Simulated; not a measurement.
Reaction (cleavage of the Si–B bond): `CB[SiH](C)N` + H₂S → `C[SiH](N)S` + `BC`

Gas-phase electronic energies from the program, PBE0-D4/def2-TZVP geometries. CCSD(T)/CBS adds triple-zeta CCSD(T) − MP2 to the extrapolated MP2 energy (def2 sets, frozen cores). This one scheme is used for every species. DFT in def2-TZVPP. B3LYP here is the variant with VWN-RPA as its local correlation; programs differ in this. Each species was taken in one conformer, which may not be the lowest.

```json
{"level": "PBE0-D4", "ΔE (kJ/mol)": "-90.7"}
{"level": "ωB97M-V", "ΔE (kJ/mol)": "-97.3"}
{"level": "B2PLYP", "ΔE (kJ/mol)": "-96.7"}
{"level": "B3LYP", "ΔE (kJ/mol)": "-93.0"}
```

(1) What does CCSD(T)/CBS give? (An estimate is asked.)

Largest T1 diagnostic among the species: 0.010.

Results:

(1) The program gave: -94.6 kJ/mol. The listed levels differ from it by 3.9, -2.7, -2.1, 1.6 kJ/mol.

From PBE to PBE0 (25 % exact exchange), in def2-TZVPP and without D4, ΔE moves by −4.9 kJ/mol.

CCSD(T)/CBS has its own doubt, a few kJ/mol and more with outer-core shells, so smaller differences from it don't rank the levels.

Wall-clock times of runs on species here (3 to 15 atoms): PBE0-D4/def2-TZVPP single point (4 runs), 0.25 to 4.4 s each; CCSD(T)/def2-TZVPP single point (4 runs), 0.3 s to 18 min each. They ran on 2 to 4 threads of Arm Neoverse V2 (where recorded). Some hosts were shared, so the times are rough. The program was a development build.
